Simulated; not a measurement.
The caesium ion Cs+, 54 electrons, occupied as [Xe].

Method: Dirac Kohn-Sham, BLYP, spin-unpolarised, spherical densities, finite nucleus; Fermi nuclear charge, rms radius 4.8041 fm; computed with a radial shooting solver on a logarithmic mesh with Libxc functionals.

Energy parts (hartree):
| part | energy |
|---|---|
| total | -7790.5372 |
| kinetic | 8296.0327 |
| electron-nucleus | -18932.5729 |
| Hartree | 3039.2738 |
| exchange-correlation | -193.2708 |

Orbitals (lengths in bohr, moments of r in powers of bohr; r(max) is where P^2 peaks):
orbital	occ.	eigenvalue (hartree)	r(max)
1s1/2	2	-1314.840	0.01678
2s1/2	2	-206.3314	0.09503
2p1/2	2	-194.1444	0.07269
2p3/2	4	-181.1930	0.07766
3s1/2	2	-43.03395	0.2727
3p1/2	2	-37.94035	0.2592
3p3/2	4	-35.45910	0.2702
3d3/2	4	-26.50102	0.2185
3d5/2	6	-25.97414	0.2216
4s1/2	2	-8.26632	0.6428
4p1/2	2	-6.43858	0.6565
4p3/2	4	-5.93132	0.6807
4d3/2	4	-2.95940	0.7160
4d5/2	6	-2.87531	0.7243
5s1/2	2	-1.16630	1.541
5p1/2	2	-0.72074	1.724
5p3/2	4	-0.65972	1.799

The highest occupied level is 5p3/2 at -17.952 eV. Summed over all electrons, <r^2> = 51.11 bohr^2, which gives a Langevin (diamagnetic) susceptibility term of -40.5 x 10^-6 cm^3/mol.

The calculation behind this took 0.11 s of wall time on one thread (processor not recorded).
